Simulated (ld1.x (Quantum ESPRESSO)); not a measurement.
Logarithmic derivatives: cobalt, PAW

```json
{
  "Element": "Co (Z = 27)",
  "Generator": "ld1.x (Quantum ESPRESSO) 7.5",
  "Type": "PAW",
  "Functional": "PBE",
  "Relativity": "scalar-relativistic",
  "Frozen core": "[Ar]",
  "Valence charge": "9",
  "Reference configuration": "3d7 4s1 4p0 (charge +1)",
  "Partial waves": "4s (bound): rcut 1.95, rcutus 2.10 bohr; 4s channel at 3 Ry: rcut 1.95, rcutus 2.10 bohr; 4p (bound, empty): rcut 1.90, rcutus 2.30 bohr; 4p channel at 2.05 Ry: rcut 1.90, rcutus 2.30 bohr; 3d (bound): rcut 1.40, rcutus 1.55 bohr; 3d channel at -0.55 Ry: rcut 1.40, rcutus 1.55 bohr",
  "Local potential": "all-electron potential smoothed inside 1.80 bohr (lloc = -1)",
  "Core correction": "a·sin(br)/r model core, default radius (ld1.x builds one for every PAW set, though the input has nlcc=.false.)",
  "Augmentation charge": "BESSEL, radius 1.05 bohr"
}
```

The phase is arctan(r·u′/u) with u = r·R(r), unwrapped; energies in Ry, scanned from -3 to 5 Ry. A pole is an energy at which the radial function vanishes at the test radius. The pseudo phase is shifted by a multiple of π to meet the all-electron one at the reference energy, and phase errors are pseudo minus all-electron; the curves can meet again beyond the range given. Levels narrower than the energy grid can be missing from the lists of poles.

```tsv
channel	radius (bohr)	reference energy (Ry)	poles, all-electron	poles, pseudo	unbroken range about the reference energy with phases within 0.05 rad	phase error 1 Ry above the reference energy (rad)
s	2.48	-0.94	1.04	1.04	below 4.6	-0.000
p	2.48	-0.55	2.12	2.12	below 4.7	-0.001
d	2.48	-1.25	-1.12, 3.97	-1.12, 4.00	the whole range	+0.000
```

Phases in the d channel:

```
E (Ry)  all-electron  pseudo
 -3.00         1.318   1.318
 -2.52         1.286   1.286
 -2.04         1.230   1.230
 -1.56         1.029   1.029
 -1.08        -1.626  -1.626
 -0.60        -1.855  -1.855
 -0.12        -1.983  -1.983
  0.36        -2.174  -2.174
  0.84        -2.607  -2.606
  1.32        -3.527  -3.525
  1.80        -4.176  -4.174
  2.28        -4.433  -4.431
  2.76        -4.559  -4.557
  3.24        -4.635  -4.633
  3.72        -4.689  -4.686
  4.20        -4.733  -4.729
  4.68        -4.772  -4.768
```

Cost: the run behind this took 2.3 s on one thread (processor not recorded).
